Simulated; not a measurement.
Hs7+, configuration [Rn] 5f14 6d1. Calculated with a radial shooting solver on a logarithmic mesh with Libxc functionals: Dirac Kohn-Sham, PBE, spin-unpolarised, spherical densities, point nucleus; open shells are shared between the two j in proportion to 2j + 1.

Normalised radial functions P(r) = r R(r) (large component), r in bohr:

r,5f7/2
0.0005383,0.0000
0.0006267,0.0000
0.0007237,0.0000
0.0008425,0.0000
0.000973,0.0000
0.001133,0.0000
0.001308,0.0000
0.001523,0.0000
0.001759,0.0000
0.002048,0.0000
0.002365,0.0000
0.002753,0.0000
0.003179,0.0000
0.003701,0.0000
0.004274,0.0000
0.004976,0.0000
0.005747,0.0000
0.00669,0.0001
0.007726,0.0001
0.008995,0.0003
0.01039,0.0004
0.012,0.0007
0.01397,0.0013
0.01613,0.0021
0.01878,0.0036
0.02169,0.0058
0.02525,0.0097
0.02916,0.0155
0.03394,0.0251
0.0392,0.0389
0.04563,0.0608
0.0527,0.0907
0.06135,0.1350
0.07085,0.1914
0.08249,0.2680
0.09526,0.3556
0.1109,0.4590
0.1281,0.5573
0.1491,0.6439
0.1722,0.6883
0.2005,0.6699
0.2315,0.5702
0.2674,0.3807
0.3113,0.0906
0.3595,-0.2426
0.4185,-0.6076
0.4833,-0.9123
0.5626,-1.1379
0.6498,-1.2321
0.7564,-1.2046
0.8736,-1.0820
1.017,-0.8894
1.175,-0.6845
1.367,-0.4778
1.579,-0.3118
1.838,-0.1794
2.123,-0.0952
2.472,-0.0426
2.854,-0.0171
3.323,-0.0054
3.838,-0.0015
4.468,-0.0003
5.16,0.0000

5f7/2: eigenvalue -128.36 eV, 1 radial node at r = 0.324 bohr, <r> = 0.802 bohr, 90 % of the charge inside 1.22 bohr.

Time and hardware: the run behind this took 0.23 s (wall time) on one thread (processor not recorded).
